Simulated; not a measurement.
Reactions of C$_{2}$H$_{5}$FO$_{2}$, SMILES `OC(O)CF`.

Calculated with an electronic-structure code (gas phase, PBE0-D4/def2-TZVP geometries, no zero-point term in ΔE). CCSD(T)/CBS adds triple-zeta CCSD(T) − MP2 to the extrapolated MP2 energy (def2 sets, frozen cores). This one scheme is used for every species, atoms too. Open shells (•) are unrestricted, without spin–orbit coupling. Spin–orbit coupling would lower the free atoms: a little for C, F, O. For Se outer-core shells are correlated without core-valence functions, so the limit isn't a true one: a few kJ/mol of doubt a bond, and 10 to 20 or more in all where bonds break to atoms. Scalar relativity is left out up to krypton. Each species was taken in one conformer, which may not be the lowest. Close contacts that the SMILES don't draw, and that count in the energies: Al···F 2.01 Å in `FC[Se][AlH2]`.

```
                                              reaction  HF/CBS(def2) (kJ/mol)
                   `OC(O)CF` → 2 C• + F• + 5 H• + 2 O•                   2684
                           `OC(O)CF` → `[CH]F` + `OCO`                    341
                       `OC(O)CF` + H₂ → `CC(O)O` + H–F                   -106
    `OC(O)CF` + `[AlH2][SeH]` → `FC[Se][AlH2]` + `OCO`                     43
          `OC(O)CF` + `BS` → `BSC(O)O` + fluoromethane                     42
                     `OC(O)CF` + CH₄ → `CC(O)CF` + H₂O                     -1
                     `OC(O)CF` + H₂O → `OCC(O)O` + H–F                      2
`OC(O)CF` + `[OH][AlH][OH]` → `[OH][AlH][O]CF` + `OCO`                     14
                               `OC(O)CF` → `CC(O)(O)F`                    -72
              `OC(O)CF` → `[CH2]` (triplet) + `OC(O)F`                    245
```

Q: Give the CCSD(T)/CBS values in the same order. (Estimate.)

A: The calculation gave: 3880, 386, -112, 28, 29, -17, -13, 30, -72, 395 kJ/mol.

Largest T1 diagnostic: 0.018, for `[CH]F`.

Wall-clock times of runs on species here (2 to 12 atoms): PBE0-D4/def2-TZVP relaxation (20 runs), 0.15 to 45 s each; PBE0-D4/def2-TZVP vibrational analysis (14 runs), 0.15 s to 2.4 min each. They ran on 2 to 4 threads of various AMD EPYC, Arm Neoverse and Intel Xeon processors (where recorded). Some hosts were shared, and the program was a development build.
